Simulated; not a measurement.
Isoelectronic series with 83 electrons, each ion in its NIST ground configuration. Calculated with a radial shooting solver on a logarithmic mesh with Libxc functionals: Dirac Kohn-Sham, PBE, spin-unpolarised, spherical densities, finite nucleus; open shells are shared between the two j in proportion to 2j + 1; Fermi nuclear charge, rms radius of each element as measured or else 0.836 A^(1/3) + 0.57 fm. Total energies (hartree) and mean radii <r> (bohr):

ion    configuration  E (hartree)   6s1/2   5d5/2
Bi          [Hg] 6p3  -21574.8710   2.177   1.255
Ra5+        [Hg] 6p3  -25033.1879   1.600   1.000
Np10+   [Hg] 5f1 6p2  -28836.0033   1.308  0.8505
Cf15+       [Hg] 5f3  -33011.1420   1.122  0.7490
Lr20+       [Hg] 5f3  -37592.5096  0.9760  0.6669

Cost: 5 timed runs behind this took 0.26 to 0.29 s of wall time each (median 0.28 s), on one thread (processor not recorded).
